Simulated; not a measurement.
Someone proposes this structure and relaxes it. C4H11Ge (intended: SMILES CC(C)[CH][GeH3]), flat 2D drawing taken as the geometry.

```xyz
16

C      1.8097     0.9298     0.0000
C      0.3551     0.2210     0.0000
C      1.0639    -1.2337     0.0000
C     -1.0996    -0.4879     0.0000
Ge    -2.4408     0.4174     0.0000
H      2.7872     1.4062     0.0000
H      1.3334     1.9073     0.0000
H      2.4006     0.0193     0.0000
H     -0.1247     1.2054     0.0000
H      1.5406    -2.2119     0.0000
H      2.0933    -0.8796     0.0000
H      0.1525    -1.8251     0.0000
H     -1.3063    -1.5494     0.0000
H     -3.6789     1.2532     0.0000
H     -3.2821    -0.8289     0.0000
H     -1.6041     1.6570     0.0000
```
Charge 0, spin multiplicity 2.

Calculation: B3LYP (VWN5)/def2-TZVP, unrestricted.

Convergence was not reached. Cause: geometry relaxation did not converge after 150 steps: max|allowed force component| = 1.04e-2 eV/Å (threshold 4.0e-3). The molecule broke apart on the way: the last geometry holds a methyl radical, H2 and CH2=CH–CH=GeH2, still drifting relative to one another. More steps or a looser threshold would not give the intended radical; start from a three-dimensional geometry closer to equilibrium.

It made 150 energy evaluations.
